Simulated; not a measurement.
Results of a calculation; reference values are marked as such.
Task: The mean radii <r> (bohr) of the occupied orbitals of an atom or ion are listed with their occupations. Code: a radial shooting solver on a logarithmic mesh with Libxc functionals. Model: Dirac Kohn-Sham, relativistic LDA (MacDonald-Vosko exchange, VWN5 correlation), spin-unpolarised, spherical densities, finite nucleus; Fermi nuclear charge, rms radius of each element as measured or else 0.836 A^(1/3) + 0.57 fm.

| orbital | occ. | <r> |
|---|---|---|
| 1s1/2 | 2 | 0.01561 |
| 2s1/2 | 2 | 0.06433 |
| 2p1/2 | 2 | 0.05260 |
| 2p3/2 | 4 | 0.06144 |
| 3s1/2 | 2 | 0.1573 |
| 3p1/2 | 2 | 0.1470 |
| 3p3/2 | 2 | 0.1604 |

Name the element and its charge. Open shells, if any, fill j = l - 1/2 first.

Result: Z = 84, polonium, charge +68: Po68+ in [Ne] 3s2 3p4. The 1s radius gives Z: for a bare nucleus <r> = (2 gamma + 1)/(2Z) with gamma = sqrt(1 - (Z/c)^2), 0.01536 bohr for Z = 84, and screening makes it slightly larger (0.01561 here). The occupations add up to 16, and the charge is Z minus that.

The calculation behind this took 0.05 s (wall time) on one thread (processor not recorded).
